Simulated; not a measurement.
`[CH3][AlH][S][GaH2]` + `N[AsH2]` → `N[AsH][GaH2]` + `[CH3][AlH][SH]` at 500 K and 1 bar (ligand exchange at a Ga–S bond).

Calculated with an electronic-structure code (gas phase, PBE0-D4/def2-TZVP geometries, no zero-point term in ΔE). CBS: MP2 limit from def2 TZ/QZ plus the TZ coupled-cluster correction, frozen cores. This one scheme is used for every species. For As, Ga outer-core shells are correlated without core-valence functions, which leaves a few kJ/mol of doubt a bond. Scalar relativity is left out up to krypton. One conformer a species, not always the lowest.

```
              species  CCSD(T)/CBS energy (Eh)  H − E (kJ/mol)  S (J/(mol·K))
`[CH3][AlH][S][GaH2]`              -2605.46238           205.3          463.2
            `N[AsH2]`              -2292.09958           135.7          301.1
       `N[AsH][GaH2]`              -4216.64372           166.0          396.5
     `[CH3][AlH][SH]`               -680.89694           174.5          371.2
```

H − E and S are ideal-gas, rigid-rotor, harmonic terms from PBE0-D4/def2-TZVP, for one conformer and one mirror image of each species. 1 Eh = 2625.50 kJ/mol, R = 8.31446 J/(mol·K).

Q: By hand: ΔE, ΔH, ΔS and ΔG.

A: ΔE = (-4216.64372) + (-680.89694) − (-2605.46238) − (-2292.09958) = 0.02130 Eh = 55.9 kJ/mol. Δ(H − E) = 166.0 + 174.5 − 205.3 − 135.7 = -0.5, so ΔH = 55.4 kJ/mol. ΔS = 396.5 + 371.2 − 463.2 − 301.1 = 3.4 J/(mol·K). ΔG = 55.4 − 500 × (3.4)/1000 = 53.7 kJ/mol.

Q: By hand: the equilibrium constant, and the temperature at which ΔG would vanish if ΔH and ΔS stayed fixed.

A: log₁₀ K = −ΔG/(RT ln 10) = -5.6. ΔG = 0 at ΔH/ΔS = 16294 K, far beyond where these terms or the molecules hold.

The number of gas molecules stays the same, so ΔS is small and ΔH decides. A doubt of 5 kJ/mol in ΔE shifts log₁₀ K by 0.5 here. Other conformers and mirror images would add mixing entropy, several J/(mol·K) or more a flexible species. Modes under 60 cm⁻¹, often nearly free rotors, make the harmonic entropy too high. These are equilibria of isolated gas molecules and say nothing of rates. Largest T1 diagnostic: 0.013 (customary marks: 0.02 for closed shells, 0.045 for open ones).

Wall-clock times of runs on species here (6 to 10 atoms): PBE0-D4/def2-TZVP relaxation (4 runs), 14 to 98 s each; PBE0-D4/def2-TZVP vibrational analysis (4 runs), 45 s to 2.4 min each. They ran on 2 to 4 threads of various AMD EPYC, Arm Neoverse and Intel Xeon processors (where recorded). Some hosts were shared, and the program was a development build.
